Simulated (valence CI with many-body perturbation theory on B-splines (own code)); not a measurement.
Es84+: calculated level list

Calculated by valence CI with perturbative core correlation (CI+MBPT): five valence electrons over a frozen Dirac-Fock core [Ne], radial functions for each j: 11 s, 11 p, 10 d, 8 f, 5 g, 2 h, with the one-electron correlation potential Σ1 (screened to all orders), the two-electron term Σ2, the three-electron term Σ3, Breit, model QED; selected single and double excitations, second order for the rest, scaled by the run's own slope (own B-spline code, finite nucleus).

No measured spectrum was set against this ion. As an estimate, large intervals hold to a few tenths of a per cent, small ones and those within an open d or f shell to about a per cent. Among the levels kept, up to 3500 cm⁻¹ of a level comes from second order outside the variational space, and about a tenth of that is noise between levels of different J, which matters for small intervals.

Levels 91 to 135 of 175, with energies above the lowest level, (3s^2 3p1/2^2 3p3/2) J=3/2. "Leading %" is the weight of the configuration and term that name the level; weights of strongly mixed levels are sums over their largest components and can fall short. In the jj column 3d3/2^4 stands for four electrons in 3d with j = 3/2. Lifetimes count E1, E2, E3, M1 and M2 decay at the calculated energies, and are blank where another channel may lead or the interval is too uncertain; long ones can be off by a factor of two.

| No. | Configuration | Term | J | E (eV) | Leading % | Lifetime | Second component | g | Leading jj |
| --- | --- | --- | --- | --- | --- | --- | --- | --- | --- |
| 91 | 3s²3p²3d | ⁴F | 9/2 | 3653.2 | 65 | 13.0 ps | 34 % 3s²3p²3d ²G | 1.232 | 3s^2 3p3/2^2 3d5/2 (99 %) |
| 92 | 3s3p³3d | ⁴D° | 1/2 | 3655.3 | 45 | 36.6 fs | 14 % 3s²3p3d² ⁴D° | 0.519 | 3s 3p1/2 3p3/2^2 3d3/2 (78 %) |
| 93 | 3s3p³3d | ⁴D° | 5/2 | 3655.5 | 24 | 26.5 fs | 18 % 3s3p³3d ⁴P° | 1.255 | 3s 3p1/2 3p3/2^2 3d3/2 (94 %) |
| 94 | 3s²3p²3d | ²P | 1/2 | 3669.7 | 63 | 1.21 ps | 22 % 3s²3p²3d ²S | 1.064 | 3s^2 3p3/2^2 3d5/2 (98 %) |
| 95 | 3s3p³3d | ⁴F° | 3/2 | 3670.9 | 35 | 20.3 fs | 14 % 3s3p³3d ²D° | 0.885 | 3s 3p1/2 3p3/2^2 3d3/2 (91 %) |
| 96 | 3s3p³3d | ²G° | 7/2 | 3674.9 | 56 | 18.0 fs | 12 % 3s3p³3d ⁴D° | 1.046 | 3s 3p1/2 3p3/2^2 3d3/2 (96 %) |
| 97 | 3s3p³3d | ⁴P° | 3/2 | 3675.7 | 26 | 15.7 fs | 16 % 3s3p³3d ⁴D° | 1.336 | 3s 3p1/2 3p3/2^2 3d3/2 (86 %) |
| 98 | 3s3p³3d | ²F° | 5/2 | 3676.3 | 28 | 21.1 fs | 19 % 3s3p³3d ²D° | 1.048 | 3s 3p1/2 3p3/2^2 3d3/2 (99 %) |
| 99 | 3s3p³3d | ²F° | 5/2 | 3680.2 | 34 | 18.9 fs | 11 % 3s3p³3d ⁴G° | 0.999 | 3s 3p1/2 3p3/2^2 3d3/2 (93 %) |
| 100 | 3s²3p²3d | ²D | 5/2 | 3697.2 | 73 | 13.5 ps | 18 % 3s²3p²3d ⁴D | 1.188 | 3s^2 3p3/2^2 3d5/2 (99 %) |
| 101 | 3s3p³3d | ²D° | 5/2 | 3702.2 | 12 | 16.7 fs | 11 % 3s3p³3d ⁴D° | 1.006 | 3s 3p1/2 3p3/2^2 3d3/2 (67 %) |
| 102 | 3s3p³3d | ⁴D° | 3/2 | 3707.8 | 19 | 19.4 fs | 14 % 3s3p³3d ²P° | 1.196 | 3s 3p1/2 3p3/2^2 3d3/2 (72 %) |
| 103 | 3s²3p²3d | ²P | 3/2 | 3711.0 | 45 | 342 fs | 24 % 3s²3p²3d ²D | 1.191 | 3s^2 3p3/2^2 3d5/2 (98 %) |
| 104 | 3s3p³3d | ⁴D° | 1/2 | 3713.1 | 52 | 15.0 fs | 33 % 3s3p³3d ²P° | 0.365 | 3s 3p1/2 3p3/2^2 3d3/2 (92 %) |
| 105 | 3p⁵ | ²P° | 3/2 | 3715.2 | 17 | 11.6 fs | 12 % 3s²3p3d² ⁴D° | 1.042 | 3s 3p1/2 3p3/2^2 3d3/2 (42 %) |
| 106 | 3s²3p²3d | ²D | 5/2 | 3717.9 | 51 | 284 fs | 23 % 3s²3p²3d ⁴P | 1.190 | 3s^2 3p3/2^2 3d5/2 (98 %) |
| 107 | 3s3p³3d | ²P° | 1/2 | 3719.5 | 28 | 10.4 fs | 16 % 3s3p³3d ²S° | 1.172 | 3s 3p1/2 3p3/2^2 3d3/2 (83 %) |
| 108 | 3s²3p3d² | ²G° | 7/2 | 3749.7 | 30 | 12.0 fs | 22 % 3s²3p3d² ²F° | 1.013 | 3s^2 3p3/2 3d3/2^2 (81 %) |
| 109 | 3s²3p3d² | ⁴F° | 5/2 | 3766.9 | 17 | 8.60 fs | 14 % 3s3p³3d ²F° | 0.998 | 3s^2 3p3/2 3d3/2^2 (54 %) |
| 110 | 3s²3p3d² | ⁴D° | 1/2 | 3769.8 | 38 | 8.71 fs | 14 % 3s²3p3d² ²P° | 0.495 | 3s^2 3p3/2 3d3/2^2 (54 %) |
| 111 | 3s²3p3d² | ⁴D° | 3/2 | 3776.7 | 13 | 8.90 fs | 12 % 3s²3p3d² ⁴F° | 1.053 | 3s^2 3p3/2 3d3/2^2 (55 %) |
| 112 | 3s²3p3d² | ²P° | 3/2 | 3800.0 | 20 | 7.53 fs | 13 % 3s3p³3d ²D° | 1.262 | 3s^2 3p3/2 3d3/2^2 (57 %) |
| 113 | 3s3p³3d | ⁶D° | 9/2 | 3890.9 | 46 | 130 fs | 25 % 3s3p³3d ⁴G° | 1.349 | 3s 3p1/2 3p3/2^2 3d5/2 (97 %) |
| 114 | 3s3p³3d | ⁴D° | 7/2 | 3896.7 | 45 | 110 fs | 25 % 3s3p³3d ⁶D° | 1.362 | 3s 3p1/2 3p3/2^2 3d5/2 (96 %) |
| 115 | 3s3p²3d² | ⁶F | 3/2 | 3905.3 | 16 | 300 fs | 12 % 3s3p²3d² ⁶G | 0.907 | 3s 3p1/2 3p3/2 3d3/2^2 (76 %) |
| 116 | 3s3p²3d² | ⁶F | 1/2 | 3919.4 | 48 | 146 fs | 28 % 3s3p²3d² ⁴D | -0.032 | 3s 3p1/2 3p3/2 3d3/2^2 (93 %) |
| 117 | 3s3p²3d² | ⁶G | 5/2 | 3924.1 | 23 | 179 fs | 11 % 3s3p²3d² ⁴F | 0.998 | 3s 3p1/2 3p3/2 3d3/2^2 (88 %) |
| 118 | 3s3p³3d | ⁴G° | 11/2 | 3925.7 | 97 | 167 fs |  | 1.244 | 3s 3p1/2 3p3/2^2 3d5/2 (97 %) |
| 119 | 3s3p³3d | ⁴F° | 9/2 | 3927.9 | 60 | 135 fs | 30 % 3s3p³3d ²G° | 1.238 | 3s 3p1/2 3p3/2^2 3d5/2 (96 %) |
| 120 | 3s3p³3d | ⁴D° | 1/2 | 3929.0 | 40 | 98.7 fs | 23 % 3s3p³3d ²P° | 0.943 | 3s 3p1/2 3p3/2^2 3d5/2 (90 %) |
| 121 | 3s3p²3d² | ⁴G | 7/2 | 3942.5 | 23 | 68.8 fs | 20 % 3s3p²3d² ⁶G | 1.025 | 3s 3p1/2 3p3/2 3d3/2^2 (97 %) |
| 122 | 3s3p³3d | ⁴D° | 5/2 | 3947.4 | 36 | 94.4 fs | 15 % 3s3p³3d ⁴P° | 1.336 | 3s 3p1/2 3p3/2^2 3d5/2 (93 %) |
| 123 | 3p⁴3d | ⁴D | 3/2 | 3953.3 | 14 | 41.6 fs | 11 % 3s3p²3d² ⁶F | 1.060 | 3s 3p1/2 3p3/2 3d3/2^2 (53 %) |
| 124 | 3s3p³3d | ⁴D° | 3/2 | 3956.9 | 35 | 72.3 fs | 22 % 3s3p³3d ²D° | 1.199 | 3s 3p1/2 3p3/2^2 3d5/2 (96 %) |
| 125 | 3s3p³3d | ²S° | 1/2 | 3957.4 | 44 | 83.3 fs | 32 % 3s3p³3d ²P° | 1.488 | 3s 3p1/2 3p3/2^2 3d5/2 (94 %) |
| 126 | 3s3p³3d | ²F° | 7/2 | 3958.6 | 48 | 88.3 fs | 14 % 3s3p³3d ⁴D° | 1.120 | 3s 3p1/2 3p3/2^2 3d5/2 (82 %) |
| 127 | 3s3p³3d | ⁴D° | 5/2 | 3959.2 | 29 | 70.5 fs | 20 % 3s3p³3d ⁴P° | 1.303 | 3s 3p1/2 3p3/2^2 3d5/2 (85 %) |
| 128 | 3p⁴3d | ²F | 7/2 | 3959.3 | 23 | 37.2 fs | 20 % 3p⁴3d ²G | 1.071 | 3p1/2^2 3p3/2^2 3d3/2 (67 %) |
| 129 | 3s3p²3d² | ²G | 9/2 | 3961.6 | 27 | 118 fs | 19 % 3s3p²3d² ²H | 1.085 | 3s 3p1/2 3p3/2 3d3/2^2 (98 %) |
| 130 | 3p⁴3d | ⁴P | 1/2 | 3962.2 | 34 | 43.2 fs | 14 % 3p⁴3d ²P | 1.571 | 3p1/2^2 3p3/2^2 3d3/2 (65 %) |
| 131 | 3s3p³3d | ²P° | 3/2 | 3969.0 | 45 | 72.7 fs | 17 % 3s3p³3d ⁴S° | 1.350 | 3s 3p1/2 3p3/2^2 3d5/2 (81 %) |
| 132 | 3p⁴3d | ⁴D | 5/2 | 3969.2 | 23 | 24.2 fs | 17 % 3p⁴3d ²F | 1.072 | 3p1/2^2 3p3/2^2 3d3/2 (70 %) |
| 133 | 3s3p³3d | ²G° | 9/2 | 3969.4 | 49 | 59.2 fs | 16 % 3s²3p3d² ⁴G° | 1.129 | 3s 3p1/2 3p3/2^2 3d5/2 (60 %) |
| 134 | 3s3p³3d | ⁴D° | 7/2 | 3971.2 | 19 | 55.8 fs | 12 % 3s3p³3d ²G° | 1.216 | 3s 3p1/2 3p3/2^2 3d5/2 (74 %) |
| 135 | 3s3p³3d | ⁴D° | 5/2 | 3975.6 | 26 | 47.8 fs | 19 % 3s3p³3d ²D° | 1.182 | 3s 3p1/2 3p3/2^2 3d5/2 (74 %) |

The calculation behind this needed 2.5 min (wall time) on one thread of Arm Neoverse V1. The host was shared, so the time is rough.
